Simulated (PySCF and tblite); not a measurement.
Results of a calculation; reference values are marked as such.
System: [Pd(C3H6)Cl3]- (charge -1), with the starting minimum (Å):

```
 1 Pd   -1.373   -0.281   -0.444
 2 C     0.643   -0.210   -1.167
 3 C     0.677   -0.415    0.193
 4 C     0.965    0.669    1.195
 5 H     0.845    0.777   -1.575
 6 H     0.768   -1.052   -1.845
 7 H     0.814   -1.432    0.566
 8 H     0.263    0.604    2.033
 9 H     1.975    0.546    1.594
10 H     0.872    1.653    0.737
11 Cl   -1.450    2.019   -0.590
12 Cl   -3.598   -0.287   -0.297
13 Cl   -1.407   -2.589   -0.417
```

For the rotation of the η² ligand (C2, C3) about its axis to Pd1: electronic barrier 14.31 kcal/mol, zero-point change -0.08 kcal/mol, thermal and entropy terms at 298.15 K a further 0.37 kcal/mol (symmetry numbers apart). The minimum is C1, the saddle C1. Level: B3LYP/pcSseg-1 (def2-TZVP on Pd) + D3(BJ) on GFN2-xTB stationary points, with GFN2-xTB thermal terms. Rates follow Eyring's equation with the number of equivalent paths and no tunnelling. Run with tblite and PySCF.

Problem. How many equivalent paths lead out of the minimum?

Solution. 2: the symmetry number of the minimum is 1, that of the saddle displaced along its mode 1, and since the end is the start again or its mirror image, the same path run backwards is a second way out.

Problem. Work out the rate at 298.15 K.

Solution. ΔG‡ = 14.60 kcal/mol; k_B T/h = 6.2×10¹² s⁻¹; exp(−ΔG‡/RT) = 2×10⁻¹¹; times 2 gives k = 247 s⁻¹. Wigner's tunnelling factor for the 64i cm⁻¹ mode would be 1.00.

Atoms heavier than Kr carry effective core potentials. The ion is treated without a counter-ion. Spin–orbit effects of heavy atoms on shieldings are missing.

Run time: the run behind this (13 atoms in its input) took 86 s of wall time on one thread of Arm Neoverse V1, with a peak memory of 1 GiB. The host was shared with other jobs.
